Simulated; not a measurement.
The numbers below are computed, except where a source is named.
The seaborgium ion Sg12+, 94 electrons, occupied as [Rn] 5f7 7s1 (not the ground configuration).

Level of theory: Dirac Kohn-Sham, PBEsol, spin-unpolarised, spherical densities, point nucleus; open shells fill j = l - 1/2 first (a radial shooting solver on a logarithmic mesh with Libxc functionals).

Energy parts (hartree):
part                        energy
total                  -40771.6995
kinetic                 55795.8629
electron-nucleus      -109906.8644
Hartree                 13949.5296
exchange-correlation     -610.2276

Orbitals (lengths in bohr, moments of r in powers of bohr; r(90%) holds 90 % of the orbital's charge):
| orbital | occ. | eigenvalue (hartree) | r(90%) |
|---|---|---|---|
| 1s1/2 | 2 | -6105.210 | 0.0204 |
| 2s1/2 | 2 | -1215.378 | 0.0715 |
| 2p1/2 | 2 | -1175.974 | 0.0610 |
| 2p3/2 | 4 | -882.3096 | 0.0775 |
| 3s1/2 | 2 | -326.8942 | 0.174 |
| 3p1/2 | 2 | -309.2944 | 0.167 |
| 3p3/2 | 4 | -239.1526 | 0.197 |
| 3d3/2 | 4 | -213.5073 | 0.175 |
| 3d5/2 | 6 | -200.7727 | 0.183 |
| 4s1/2 | 2 | -96.67954 | 0.361 |
| 4p1/2 | 2 | -88.50430 | 0.361 |
| 4p3/2 | 4 | -68.93028 | 0.418 |
| 4d3/2 | 4 | -56.68619 | 0.416 |
| 4d5/2 | 6 | -53.36092 | 0.432 |
| 4f5/2 | 6 | -37.26008 | 0.417 |
| 4f7/2 | 8 | -36.30337 | 0.424 |
| 5s1/2 | 2 | -30.08108 | 0.706 |
| 5p1/2 | 2 | -26.58582 | 0.728 |
| 5p3/2 | 4 | -21.10931 | 0.838 |
| 5d3/2 | 4 | -16.10186 | 0.904 |
| 5d5/2 | 6 | -15.27656 | 0.937 |
| 6s1/2 | 2 | -10.93678 | 1.37 |
| 6p1/2 | 2 | -9.62868 | 1.45 |
| 5f5/2 | 6 | -9.37416 | 1.11 |
| 5f7/2 | 1 | -9.19786 | 1.13 |
| 6p3/2 | 4 | -8.21102 | 1.65 |
| 7s1/2 | 1 | -5.44390 | 2.44 |

The highest occupied level is 7s1/2 at -148.14 eV. The density falls to 0.001 e/bohr^3 at r = 2.83 bohr. Summed over all electrons, <r^2> = 29.41 bohr^2, which gives a Langevin (diamagnetic) susceptibility term of -23.3 x 10^-6 cm^3/mol.

Time and hardware: the run behind this took 0.23 s of wall time on one thread (processor not recorded).
